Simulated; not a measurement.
## Molecular dynamics of CuHS

input.yaml

```yaml
crystal:
  periodic: [false, false, false]
  atoms:
    - { symbol: S, position_ang: [-0.518223, 0.578409, -0.232987] }
    - { symbol: Cu, position_ang: [1.307759, 0.073957, 0.728466] }
    - { symbol: H, position_ang: [-0.800435, -0.717166, -0.508679] }
basis:
  gaussian: { orbitals: def2-SVP }
hamiltonian:
  xc: pbe0
md:
  timestep: 0.5
  n_steps: 100
  ensemble: nvt_langevin
  temperature: 400.0
  initial_velocities: maxwell_boltzmann
  seed: 995202
  friction: 0.02
scf:
  lower_state_search: "off"
```

Run as:

```bash
$ dft run input.yaml --threads 1 --pin off --max-ram 2048MiB --backend cpu --events-out ev --progress --plain --runs-dir out
```

It starts from a relaxed structure.

Output, in part (one step line in 2, the closing report, with atoms numbered from 0):

```
md step     0: t =     0.00 fs  T =   266.7 K  F+E_penalty+E_count = -55472.39631722 eV  E_kin = 0.103408 eV  (17 SCF iters)
md step     2: t =     1.00 fs  T =   204.5 K  F+E_penalty+E_count = -55472.39490109 eV  E_kin = 0.079290 eV  (16 SCF iters)
md step     4: t =     2.00 fs  T =   205.2 K  F+E_penalty+E_count = -55472.39160662 eV  E_kin = 0.079577 eV  (16 SCF iters)
md step     6: t =     3.00 fs  T =   222.0 K  F+E_penalty+E_count = -55472.38860664 eV  E_kin = 0.086104 eV  (16 SCF iters)
md step     8: t =     4.00 fs  T =   254.5 K  F+E_penalty+E_count = -55472.38709137 eV  E_kin = 0.098673 eV  (16 SCF iters)
md step    10: t =     5.00 fs  T =   261.4 K  F+E_penalty+E_count = -55472.38710100 eV  E_kin = 0.101368 eV  (17 SCF iters)
md step    12: t =     6.00 fs  T =   247.9 K  F+E_penalty+E_count = -55472.38752156 eV  E_kin = 0.096126 eV  (17 SCF iters)
md step    14: t =     7.00 fs  T =   215.0 K  F+E_penalty+E_count = -55472.38988649 eV  E_kin = 0.083357 eV  (17 SCF iters)
md step    16: t =     8.00 fs  T =   208.9 K  F+E_penalty+E_count = -55472.39043598 eV  E_kin = 0.081014 eV  (17 SCF iters)
md step    18: t =     9.00 fs  T =   163.5 K  F+E_penalty+E_count = -55472.38507538 eV  E_kin = 0.063383 eV  (17 SCF iters)
md step    20: t =    10.00 fs  T =   119.8 K  F+E_penalty+E_count = -55472.37907519 eV  E_kin = 0.046442 eV  (16 SCF iters)
md step    22: t =    11.00 fs  T =   139.4 K  F+E_penalty+E_count = -55472.37962707 eV  E_kin = 0.054048 eV  (17 SCF iters)
md step    24: t =    12.00 fs  T =   138.3 K  F+E_penalty+E_count = -55472.38502465 eV  E_kin = 0.053627 eV  (17 SCF iters)
md step    26: t =    13.00 fs  T =   127.0 K  F+E_penalty+E_count = -55472.38771315 eV  E_kin = 0.049244 eV  (17 SCF iters)
md step    28: t =    14.00 fs  T =   130.9 K  F+E_penalty+E_count = -55472.38483886 eV  E_kin = 0.050779 eV  (16 SCF iters)
md step    30: t =    15.00 fs  T =   181.9 K  F+E_penalty+E_count = -55472.37838471 eV  E_kin = 0.070526 eV  (16 SCF iters)
md step    32: t =    16.00 fs  T =   162.7 K  F+E_penalty+E_count = -55472.37595500 eV  E_kin = 0.063087 eV  (17 SCF iters)
md step    34: t =    17.00 fs  T =   212.9 K  F+E_penalty+E_count = -55472.37827416 eV  E_kin = 0.082545 eV  (17 SCF iters)
md step    36: t =    18.00 fs  T =   223.5 K  F+E_penalty+E_count = -55472.37910507 eV  E_kin = 0.086682 eV  (17 SCF iters)
md step    38: t =    19.00 fs  T =   238.7 K  F+E_penalty+E_count = -55472.37696906 eV  E_kin = 0.092556 eV  (17 SCF iters)
md step    40: t =    20.00 fs  T =   182.9 K  F+E_penalty+E_count = -55472.37280228 eV  E_kin = 0.070913 eV  (16 SCF iters)
md step    42: t =    21.00 fs  T =   147.6 K  F+E_penalty+E_count = -55472.36863961 eV  E_kin = 0.057247 eV  (17 SCF iters)
md step    44: t =    22.00 fs  T =   139.7 K  F+E_penalty+E_count = -55472.36463395 eV  E_kin = 0.054178 eV  (16 SCF iters)
md step    46: t =    23.00 fs  T =   101.6 K  F+E_penalty+E_count = -55472.36057739 eV  E_kin = 0.039403 eV  (17 SCF iters)
md step    48: t =    24.00 fs  T =    73.5 K  F+E_penalty+E_count = -55472.35623252 eV  E_kin = 0.028499 eV  (16 SCF iters)
md step    50: t =    25.00 fs  T =    61.2 K  F+E_penalty+E_count = -55472.35413576 eV  E_kin = 0.023724 eV  (15 SCF iters)
md step    52: t =    26.00 fs  T =    71.5 K  F+E_penalty+E_count = -55472.35633286 eV  E_kin = 0.027718 eV  (17 SCF iters)
md step    54: t =    27.00 fs  T =   121.7 K  F+E_penalty+E_count = -55472.36129835 eV  E_kin = 0.047185 eV  (16 SCF iters)
md step    56: t =    28.00 fs  T =   139.9 K  F+E_penalty+E_count = -55472.36316860 eV  E_kin = 0.054235 eV  (16 SCF iters)
md step    58: t =    29.00 fs  T =    90.7 K  F+E_penalty+E_count = -55472.35785872 eV  E_kin = 0.035156 eV  (16 SCF iters)
md step    60: t =    30.00 fs  T =   126.1 K  F+E_penalty+E_count = -55472.35497363 eV  E_kin = 0.048898 eV  (17 SCF iters)
md step    62: t =    31.00 fs  T =   155.2 K  F+E_penalty+E_count = -55472.35905567 eV  E_kin = 0.060166 eV  (17 SCF iters)
md step    64: t =    32.00 fs  T =   224.7 K  F+E_penalty+E_count = -55472.36890453 eV  E_kin = 0.087132 eV  (16 SCF iters)
md step    66: t =    33.00 fs  T =   287.8 K  F+E_penalty+E_count = -55472.37938935 eV  E_kin = 0.111595 eV  (17 SCF iters)
md step    68: t =    34.00 fs  T =   285.0 K  F+E_penalty+E_count = -55472.38412374 eV  E_kin = 0.110537 eV  (17 SCF iters)
md step    70: t =    35.00 fs  T =   301.9 K  F+E_penalty+E_count = -55472.38373405 eV  E_kin = 0.117061 eV  (17 SCF iters)
md step    72: t =    36.00 fs  T =   337.0 K  F+E_penalty+E_count = -55472.38072459 eV  E_kin = 0.130690 eV  (17 SCF iters)
md step    74: t =    37.00 fs  T =   367.5 K  F+E_penalty+E_count = -55472.38031279 eV  E_kin = 0.142496 eV  (16 SCF iters)
md step    76: t =    38.00 fs  T =   336.4 K  F+E_penalty+E_count = -55472.38505555 eV  E_kin = 0.130467 eV  (17 SCF iters)
md step    78: t =    39.00 fs  T =   286.6 K  F+E_penalty+E_count = -55472.39088142 eV  E_kin = 0.111137 eV  (17 SCF iters)
md step    80: t =    40.00 fs  T =   360.9 K  F+E_penalty+E_count = -55472.38850146 eV  E_kin = 0.139948 eV  (17 SCF iters)
md step    82: t =    41.00 fs  T =   267.0 K  F+E_penalty+E_count = -55472.37675409 eV  E_kin = 0.103521 eV  (17 SCF iters)
md step    84: t =    42.00 fs  T =   189.3 K  F+E_penalty+E_count = -55472.36338723 eV  E_kin = 0.073392 eV  (17 SCF iters)
md step    86: t =    43.00 fs  T =   138.6 K  F+E_penalty+E_count = -55472.35137336 eV  E_kin = 0.053747 eV  (17 SCF iters)
md step    88: t =    44.00 fs  T =   148.1 K  F+E_penalty+E_count = -55472.35011638 eV  E_kin = 0.057411 eV  (17 SCF iters)
md step    90: t =    45.00 fs  T =   199.1 K  F+E_penalty+E_count = -55472.35728485 eV  E_kin = 0.077191 eV  (17 SCF iters)
md step    92: t =    46.00 fs  T =   165.6 K  F+E_penalty+E_count = -55472.36120808 eV  E_kin = 0.064209 eV  (17 SCF iters)
md step    94: t =    47.00 fs  T =   135.8 K  F+E_penalty+E_count = -55472.35569523 eV  E_kin = 0.052659 eV  (17 SCF iters)
md step    96: t =    48.00 fs  T =   113.2 K  F+E_penalty+E_count = -55472.34418388 eV  E_kin = 0.043889 eV  (17 SCF iters)
md step    98: t =    49.00 fs  T =   132.3 K  F+E_penalty+E_count = -55472.33377093 eV  E_kin = 0.051312 eV  (16 SCF iters)
md step   100: t =    50.00 fs  T =   110.1 K  F+E_penalty+E_count = -55472.33187037 eV  E_kin = 0.042712 eV  (16 SCF iters)
Total energy: -55472.33190211 eV, -2038.5705969056 hartree
Atom 0 at    -0.610689     0.583654    -0.153436 Å, force     0.633470     0.948403    -0.199164 eV/Å
Atom 1 at     1.319167     0.123857     0.687942 Å, force    -0.414659    -0.098726    -0.095376 eV/Å
Atom 2 at    -1.337541    -0.496751     0.071713 Å, force    -0.218810    -0.849677     0.294541 eV/Å
Dipole moment:     0.772437    -0.327809     0.398933 e Å
```

The run went to its last step. The mean temperature of the second half is 50 % below the set value. A run of 0.05 ps of so small a system gives no equilibrium averages.

The same pairs are bonded in the first frame and the last. Pairs count as bonded within 1.25 times the sum of covalent radii (0.12 Å more for H–H).

Last frame:

```xyz
3
Properties=species:S:1:pos:R:3
S -0.611 0.584 -0.153
Cu 1.319 0.124 0.688
H -1.337 -0.497 0.072
```

Time of the run: 4.3 min on 1 CPU thread of a shared host.
